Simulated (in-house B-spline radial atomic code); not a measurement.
Inner levels of polonium as electrons are removed. A shift is the extra binding of the orbital against the neutral atom ([Xe] 4f14 5d10 6s2 6p1/2(2) 6p3/2(2)). The density at the nucleus is averaged over the nuclear charge. Computed with an all-electron radial atomic-structure program (B-spline basis): Dirac-Hartree-Fock, jj configuration that fills j = l - 1/2 first, finite nuclei.

A number in brackets counts the electrons of a j subshell.

| ion | configuration | shift of 1s1/2 (eV) | radius of 1s1/2 (bohr) | Σ<r²> (bohr²) |
| --- | --- | --- | --- | --- |
| Po64+ | [Ar] 3d3/2(2) | 4926.12 | 0.015536 | 0.31496 |
| Po65+ | [Ar] 3d3/2(1) | 5144.03 | 0.015537 | 0.28972 |
| Po66+ | [Ne] 3s2 3p6 | 5364.5 | 0.015537 | 0.26512 |
| Po67+ | [Ne] 3s2 3p1/2(2) 3p3/2(3) | 5584.51 | 0.015535 | 0.23324 |
| Po68+ | [Ne] 3s2 3p1/2(2) 3p3/2(2) | 5806.48 | 0.015533 | 0.20189 |
| Po69+ | [Ne] 3s2 3p1/2(2) 3p3/2(1) | 6030.43 | 0.015532 | 0.17107 |
| Po70+ | [Ne] 3s2 3p1/2(2) | 6256.35 | 0.01553 | 0.14076 |
| Po71+ | [Ne] 3s2 3p1/2(1) | ? | ? | ? |
| Po72+ | [Ne] 3s2 | 6773.65 | 0.015524 | 0.09022 |
| Po73+ | [Ne] 3s1 | 7007.58 | 0.015524 | 0.062466 |
| Po74+ | [He] 2s2 2p6 | 7243.27 | 0.015522 | 0.035102 |
| Po75+ | [He] 2s2 2p1/2(2) 2p3/2(3) | 7766.25 | 0.015515 | 0.030322 |
| Po76+ | [He] 2s2 2p1/2(2) 2p3/2(2) | ? | ? | ? |
| Po77+ | [He] 2s2 2p1/2(2) 2p3/2(1) | 8826.26 | 0.0155 | 0.021073 |
| Po78+ | [He] 2s2 2p1/2(2) | 9363.29 | 0.015493 | 0.016599 |
| Po79+ | [He] 2s2 2p1/2(1) | 10015.2 | 0.01548 | 0.013213 |
| Po80+ | [He] 2s2 | 10674.1 | 0.015466 | 0.0099155 |
| Po81+ | [He] 2s1 | ? | ? | ? |
| Po82+ | 1s2 | 11755.7 | 0.015458 | 0.0006632 |
| Po83+ | 1s1 | 13439 | 0.015373 | 0.00032783 |

(1) Fill in the row of Po71+.

(2) Fill in the row of Po76+.

(3) Fill in the row of Po81+.

## Answers

(1) shift of 1s1/2 (eV): 6513.77; radius of 1s1/2 (bohr): 0.015527; Σ<r²> (bohr²): 0.11526.

(2) shift of 1s1/2 (eV): 8293.92; radius of 1s1/2 (bohr): 0.015508; Σ<r²> (bohr²): 0.025646.

(3) shift of 1s1/2 (eV): 11213; radius of 1s1/2 (bohr): 0.015465; Σ<r²> (bohr²): 0.0052531.

Run times: 21 timed runs behind this needed 0.09 to 1.6 s of wall time each (median 0.2 s), on one thread (processor not recorded).
